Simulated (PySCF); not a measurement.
# Structure and isotropic susceptibility

Computed, not measured: GIAO CAM-B3LYP/pcSseg-1 magnetisability, rotational g tensor and spin-rotation constants, non-relativistic, gas phase (PySCF 2.14.0). Geometry: GFN2-xTB.

Each molecule in one low-energy conformer. The parent is C=C[SiH2][NH2+]C.

For an ion the centre-of-mass motion in the field is neglected.

(1) How does the isotropic susceptibility change along this series?
- C=C[SiH2][NH2+]C (base)
- C=C[Si@H](N)[NH2+]C (H on Si replaced by NH2)
- C=C[Si@@H]([NH2+]C)SC (H on Si replaced by SCH3)
- C=C[Si@H](N=C)[NH2+]C (H on Si replaced by N=CH2)

Answers

(1) 
| molecule | χ, cgs (10⁻⁶ cm³/mol) | magnetisability anisotropy (10⁻³⁰ J/T²) |
| --- | --- | --- |
| C=C[SiH2][NH2+]C | -54.7 | 166 |
| C=C[Si@H](N)[NH2+]C | -65.8 | 224 |
| C=C[Si@@H]([NH2+]C)SC | -87.5 | 337 |
| C=C[Si@H](N=C)[NH2+]C | -61.0 | 179 |

The isotropic susceptibility is lowest for C=C[Si@@H]([NH2+]C)SC and highest for C=C[SiH2][NH2+]C.

Cost: 4 timed runs behind this (inputs of 15 to 19 atoms) took 20 to 42 s of wall time each, on one thread of Arm Neoverse V1 or Arm Neoverse V2. The hosts were shared with other jobs, which can slow a run.
